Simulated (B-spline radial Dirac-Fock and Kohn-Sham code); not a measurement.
M3 emission of Bk³⁺

System: Bk³⁺, configuration [Rn] 5f8.

Calculated with a radial finite-basis atomic code, using independent-particle radiative and Coulomb Auger rates from relativistic LDA hole-state orbitals, with Dirac-Fock energies.

```
 line  multipole  energy (eV)  rate (s⁻¹)  share (%)
M3-M4         E1        629.9    2.73e+11     0.0931
M3-M5         E1        855.6    6.62e+12       2.26
M3-N1         E1       3230.1    4.59e+13       15.7
M3-N2         E2       3416.8    1.67e+11     0.0569
M3-N3         E2       3730.6    1.42e+11     0.0484
M3-N4         E1       4025.6    2.14e+13       7.29
   Mγ         E1       4082.2    1.58e+14       53.9
M3-N6         E2       4472.5    4.35e+11      0.148
M3-N7         E2       4487.4    2.59e+12      0.883
M3-O1         E1       4580.3    1.21e+13       4.13
M3-O4         E1       4850.8    4.97e+12       1.69
M3-O5         E1       4862.5    3.76e+13       12.8
M3-P1         E1       4929.8    2.52e+12      0.861
M3-O7         E2       4985.6    1.32e+11     0.0449
```

The listed lines hold 100.0 % of the radiative rate. The radiative width is 0.193 eV in the length form and 0.192 eV in the velocity form; the two differ because the transition energies are not eigenvalue differences of the potential that gave the orbitals.
